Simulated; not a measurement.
Ionisation ladder of copper, from Cu to Cu2+. Each ion is in the ground configuration listed by NIST, and IE = E(next ion) - E(this ion). Method: Dirac Kohn-Sham, PBEsol, spin-unpolarised, spherical densities, finite nucleus; open shells fill j = l - 1/2 first; Fermi nuclear charge, rms radius 3.8823 fm; computed with a radial shooting solver on a logarithmic mesh with Libxc functionals.

Cu: configuration [Ar] 3d10 4s1; IE, Delta-SCF (eV) 8.104; -e(HOMO) (eV) 4.609; HOMO 4s1/2; <r> HOMO (bohr) 2.92; IE, NIST (eV) 7.726; kind exp.; error (eV) +0.378
Cu+: configuration [Ar] 3d10; IE, Delta-SCF (eV) 21.194; -e(HOMO) (eV) 13.534; HOMO 3d5/2; <r> HOMO (bohr) 1.02; IE, NIST (eV) 20.292; kind exp.; error (eV) +0.902
Cu2+: configuration [Ar] 3d9; IE, Delta-SCF (eV) 38.849; -e(HOMO) (eV) 29.472; HOMO 3d5/2; <r> HOMO (bohr) 0.924; IE, NIST (eV) 36.84; kind exp.; error (eV) +2.008

Reference values: NIST Atomic Spectra Database (exp. = measured, semi-emp. = semi-empirical, theory = theoretical value adopted there). The ionisation energy per charge of the ion left behind rises most, in proportion, at Cu+ ([Ar] 3d10), from 8.104 to 10.597 eV. Against the entries that are not theoretical the mean signed error is +4.9 % and the largest +5.5 %. Spin polarisation and multiplet splitting are left out, so open shells lie too high by an amount that depends on their filling.

Beside tabulated values, note that spin-unpolarised runs miss the spin-polarisation part of the exchange energy of open shells.

Cost: 4 timed runs behind this took 0.09 to 3.7 s of wall time each, on one thread (processor not recorded).
